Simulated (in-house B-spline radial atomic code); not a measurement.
Inner levels of oganesson as electrons are removed. A shift is the extra binding of the orbital against the neutral atom ([Rn] 5f14 6d10 7s2 7p6). Computed with an all-electron radial atomic-structure program (B-spline basis): non-relativistic Hartree-Fock, average of the configuration, point nuclei.

For ions that NIST doesn't list, the configuration is carried over from the isoelectronic series.

This level leaves out relativity, spin-orbit splitting included, which matters for heavy ions.

| ion | configuration | shift of 5f (eV) | shift of 4s (eV) | shift of 5p (eV) | radius of 5f (bohr) | radius of 4s (bohr) | radius of 5p (bohr) | Σ<r²> (bohr²) | change of density at nucleus (bohr⁻³) |
| --- | --- | --- | --- | --- | --- | --- | --- | --- | --- |
| Og | [Rn] 5f14 6d10 7s2 7p6 | 0 | 0 | 0 | 0.58972 | 0.26475 | 0.51932 | 108.89 | - |
| Og+ | [Rn] 5f14 6d10 7s2 7p5 | 8.3598 | 8.3776 | 8.3581 | 0.5897 | 0.26475 | 0.51933 | 94.878 | 6.37 |
| Og2+ | [Rn] 5f14 6d10 7s2 7p4 | 17.587 | 17.635 | 17.583 | 0.58966 | 0.26475 | 0.51933 | 83.468 | 13.53 |
| Og3+ | [Rn] 5f14 6d10 7s2 7p3 | ? | ? | ? | ? | ? | ? | ? | ? |
| Og4+ | [Rn] 5f14 6d10 7s2 7p2 | 38.205 | 38.363 | 38.2 | 0.58952 | 0.26474 | 0.51931 | 65.31 | 29.87 |
| Og5+ | [Rn] 5f14 6d10 7s2 7p1 | 49.46 | 49.697 | 49.456 | 0.58941 | 0.26474 | 0.5193 | 57.788 | 38.92 |
| Og6+ | [Rn] 5f14 6d10 7s2 | 61.282 | 61.618 | 61.279 | 0.58928 | 0.26474 | 0.51929 | 51.012 | 48.53 |
| Og7+ | [Rn] 5f14 6d10 7s1 | 74.401 | 74.815 | 74.413 | 0.58911 | 0.26474 | 0.51924 | 45.592 | -16.02 |
| Og8+ | [Rn] 5f14 6d9 7s1 | ? | ? | ? | ? | ? | ? | ? | ? |
| Og9+ | [Rn] 5f14 6d7 7s2 | 120.01 | 121.9 | 120.41 | 0.58691 | 0.2647 | 0.51891 | 42.597 | 131.56 |
| Og10+ | [Rn] 5f14 6d6 7s2 | 140.73 | 143.26 | 141.28 | 0.58597 | 0.26469 | 0.51875 | 40.182 | 160.57 |
| Og11+ | [Rn] 5f14 6d5 7s2 | 161.97 | 165.23 | 162.7 | 0.58497 | 0.26468 | 0.51856 | 37.915 | 190.27 |
| Og12+ | [Rn] 5f14 6d5 7s1 | 177.57 | 181.06 | 178.35 | 0.58462 | 0.26468 | 0.51846 | 33.975 | 91.94 |
| Og13+ | [Rn] 5f14 6d5 | 193.58 | 197.31 | 194.39 | 0.58423 | 0.26468 | 0.51836 | 30.237 | -14.67 |
| Og14+ | [Rn] 5f14 6d4 | 216.19 | 220.79 | 217.2 | 0.58309 | 0.26466 | 0.51813 | 28.462 | 2.72 |
| Og15+ | [Rn] 5f14 6d3 | 239.26 | 244.81 | 240.49 | 0.5819 | 0.26465 | 0.51789 | 26.765 | 20.92 |
| Og16+ | [Rn] 5f14 6d2 | 262.78 | 269.35 | 264.24 | 0.58065 | 0.26463 | 0.51762 | 25.139 | 39.92 |
| Og17+ | [Rn] 5f14 6d1 | 286.74 | 294.41 | 288.45 | 0.57934 | 0.2646 | 0.51734 | 23.58 | 59.71 |
| Og18+ | [Rn] 5f14 | 311.13 | 319.98 | 313.09 | 0.57799 | 0.26458 | 0.51703 | 22.08 | 80.28 |
| Og19+ | [Rn] 5f13 | 346.33 | 360.45 | 349.1 | 0.57249 | 0.2645 | 0.51529 | 21.319 | 132.71 |
| Og20+ | [Rn] 5f12 | 382.11 | 401.69 | 385.66 | 0.56738 | 0.26441 | 0.51352 | 20.59 | 186.45 |
| Og21+ | [Rn] 5f11 | 418.46 | 443.71 | 422.75 | 0.5624 | 0.26432 | 0.51173 | 19.89 | 241.54 |
| Og22+ | [Rn] 5f10 | ? | ? | ? | ? | ? | ? | ? | ? |
| Og23+ | [Rn] 5f9 | 492.83 | 530 | 498.5 | 0.55282 | 0.26412 | 0.50809 | 18.571 | 355.66 |

Fill in the row of Og3+.

shift of 5f (eV): 27.561; shift of 4s (eV): 27.656; shift of 5p (eV): 27.557; radius of 5f (bohr): 0.5896; radius of 4s (bohr): 0.26474; radius of 5p (bohr): 0.51932; Σ<r²> (bohr²): 73.772; change of density at nucleus (bohr⁻³): 21.4.

Fill in the row of Og8+.

shift of 5f (eV): 93.929; shift of 4s (eV): 94.818; shift of 5p (eV): 94.064; radius of 5f (bohr): 0.58836; radius of 4s (bohr): 0.26473; radius of 5p (bohr): 0.51912; Σ<r²> (bohr²): 42.954; change of density at nucleus (bohr⁻³): 4.03.

Fill in the row of Og22+.

shift of 5f (eV): 455.37; shift of 4s (eV): 486.48; shift of 5p (eV): 460.37; radius of 5f (bohr): 0.55755; radius of 4s (bohr): 0.26423; radius of 5p (bohr): 0.50992; Σ<r²> (bohr²): 19.218; change of density at nucleus (bohr⁻³): 297.93.

Timing: 24 timed runs behind this took 0.08 to 0.34 s of wall time each (median 0.13 s), on one thread (processor not recorded).
